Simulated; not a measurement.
The same atomization along the group O, S, Se, Te.

Computed with an electronic-structure code on PBE0-D4/def2-TZVP structures; ΔE is electronic, products minus reactants. CBS: MP2 limit from def2 TZ/QZ plus the TZ coupled-cluster correction, frozen cores. This one scheme is used for every species, atoms too. DFT in def2-TZVPP. Open shells (•) are unrestricted, without spin–orbit coupling. Spin–orbit coupling would lower the free atoms: a little for C, O, S, Si; clearly for Se; strongly for Te. Elements past krypton have def2 core potentials. For Se, Te outer-core shells are correlated without core-valence functions, so the limit isn't a true one: a few kJ/mol of doubt a bond, and 10 to 20 or more in all where bonds break to atoms. Scalar relativity is left out up to krypton. Each species was taken in one conformer, which may not be the lowest.

| reaction | ωB97M-V (kJ/mol) | ωB97X-V (kJ/mol) | MP2/CBS(def2) (kJ/mol) | PBE-D4 (kJ/mol) | CCSD(T)/CBS(def2) (kJ/mol) |
| --- | --- | --- | --- | --- | --- |
| `C[SiH](N)O` → C• + 7 H• + N• + Si• + O• | 4064 | 4060 | 4105 | 4083 | 4060 |
| `C[SiH](N)S` → C• + 7 H• + N• + Si• + S• | 3828 | 3828 | 3834 | 3840 | 3811 |
| `C[SiH](N)[SeH]` → C• + 7 H• + N• + Si• + Se• | 3736 | 3748 | 3760 | 3763 | 3741 |
| `C[SiH](N)[TeH]` → C• + 7 H• + N• + Si• + Te• | 3640 | 3656 | 3671 | 3673 | 3655 |

Largest T1 diagnostic: 0.012, for Si•.

For atomizations the MP2-based limit and the directly extrapolated one differ by several kJ/mol either way, and by 10 to 25 for some Ge, Se and Sn compounds, so smaller differences from it don't rank the levels.

Wall-clock times of runs on species here (11 atoms): PBE-D4/def2-TZVPP single point (4 runs), 1.9 to 3.1 s each on 2 to 4 threads; wB97X-V/def2-TZVPP single point (4 runs), 6 to 10 s each on 2 to 4 threads; PBE0-D4/def2-TZVP relaxation (4 runs), 23 to 36 s each on 2 to 4 threads; PBE0-D4/def2-TZVP vibrational analysis, 2.5 min on 2 threads. The processor was Arm Neoverse V2 (where recorded). Some hosts were shared, and the program was a development build.
